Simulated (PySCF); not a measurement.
Molecule: SMILES FC(F)(F)Br, CBrF$_{3}$.

Atoms are numbered as in `[F:1][C:2]([F:3])([F:4])[Br:5]`.

Geometry PBE0-D3(BJ)/def2-SVP throughout; GIAO in PySCF 2.14.0 with density-fitted response routines, gas phase, one conformer, non-relativistic; equivalent atoms averaged; functional PBE0.

(1) How do the absolute shieldings σ depend on the basis set? (ppm; last column core-seconds on shared hosts with different chips, so compare them loosely)

(2) Which nucleus moves most, in ppm?

(3) Taking the largest basis, pcSseg-2 (207 functions), as the yardstick, rank the others by their worst heavy-atom deviation.

Answers

(1) 
```csv
basis set,functions,F1/F3/F4,C2,Br5,core-s
STO-3G,38,358.4,128.0,2611.7,1.9
pcSseg-0,61,196.3,33.7,1772.7,3.1
6-31G,63,202.8,58.4,1789.9,4
cc-pVDZ,83,220.6,59.1,1897.8,5.5
6-31G*,88,219.7,61.1,1873.5,5.5
def2-SVP,88,227.0,55.7,1844.9,4.9
pcSseg-1,109,198.6,44.3,1728.5,6
aug-cc-pVDZ,128,214.8,57.6,1818.5,8.4
cc-pVTZ,163,201.8,45.6,1829.5,13
def2-TZVP,172,198.9,43.8,1782.7,12
pcSseg-2,207,197.0,38.2,1731.6,16
```

(2) Br5 (bromine bonded to C): from 1728.5 ppm with pcSseg-1 to 2611.7 ppm with STO-3G. The smallest spread is 94.3 ppm, at C2.

(3) pcSseg-1 6.0 ppm (109 functions), pcSseg-0 41.0 ppm (61 functions), def2-TZVP 51.0 ppm (172 functions), 6-31G 58.3 ppm (63 functions), aug-cc-pVDZ 86.9 ppm (128 functions), cc-pVTZ 97.8 ppm (163 functions), def2-SVP 113.2 ppm (88 functions), 6-31G* 141.8 ppm (88 functions), cc-pVDZ 166.2 ppm (83 functions), STO-3G 880.1 ppm (38 functions).

Relativistic effects, spin–orbit coupling among them, are left out; they matter for Br and for the light atoms bonded to it.

A small basis that lands close on one nucleus may do so by chance; judge by the trend and by all nuclei.

Hardware for the timed runs behind this: one thread of Arm Neoverse V1 or Arm Neoverse V2 (where recorded). Some machines were shared with other jobs.
